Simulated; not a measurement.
Reactions of `CC(O)[SiH2]O`.

Isolated molecules relaxed with PBE0-D4/def2-TZVP; ΔE leaves out vibrations. CCSD(T)/CBS is the MP2 limit (def2-TZVPP, def2-QZVPP) plus CCSD(T) − MP2 in def2-TZVPP, frozen cores. This one scheme is used for every species. DFT in def2-TZVPP. def2 core potentials past Kr. For Sn outer-core shells are correlated without core-valence functions, which leaves a few kJ/mol of doubt a bond. Each species was taken in one conformer, which may not be the lowest.

```csv
reaction,B2PLYP (kJ/mol),PBE-D4 (kJ/mol),MP2/CBS(def2) (kJ/mol)
`CC(O)[SiH2]O` + `N[SiH2]F` → `O[SiH2]N[SiH2]F` + ethanol,-92,-80,-92
`CC(O)[SiH2]O` + `N[SiH2]F` → `N[SiH](F)[SiH2]O` + ethanol,4,-9,12
`CC(O)[SiH2]O` → `CO[SiH](C)O`,-171,-154,-170
`CC(O)[SiH2]O` + H₂ → `CC[SiH2]O` + H₂O,-115,-105,-119
`CC(O)[SiH2]O` + H₂ → `OC[SiH2]O` + CH₄,-64,-56,-52
`CC(O)[SiH2]O` + HCl → `CC(Cl)[SiH2]O` + H₂O,-38,-39,-53
`CC(O)[SiH2]O` + `S[SiH2][SnH3]` → `O[SiH2][SiH2][SnH3]` + `CC(O)S`,84,70,87
`CC(O)[SiH2]O` → `C[SiH2]C(O)O`,110,96,120
`CC(O)[SiH2]O` → `CC(O)O[SiH3]`,24,29,33
`CC(O)[SiH2]O` + `OCO` → `OCO[SiH2]O` + ethanol,-131,-112,-127
```

Q: Give the CCSD(T)/CBS values in the same order. (Estimate.)

A: Computed: -90, 6, -166, -117, -56, -45, 81, 113, 29, -126 kJ/mol.

Largest T1 diagnostic: 0.013, for `O[SiH2][SiH2][SnH3]`.

Wall times of runs on species here (2 to 13 atoms): CCSD(T)/def2-QZVPP single point (5 runs), 0.15 to 4.8 s each on 2 threads, plus one NVIDIA H100 GPU for one of the runs; PBE0-D4/def2-TZVP vibrational analysis (15 runs), 0.15 s to 3.5 min each on 2 to 4 threads. They ran on various AMD EPYC, Arm Neoverse and Intel Xeon processors (where recorded). Some hosts and some GPUs were shared, and the program was a development build.
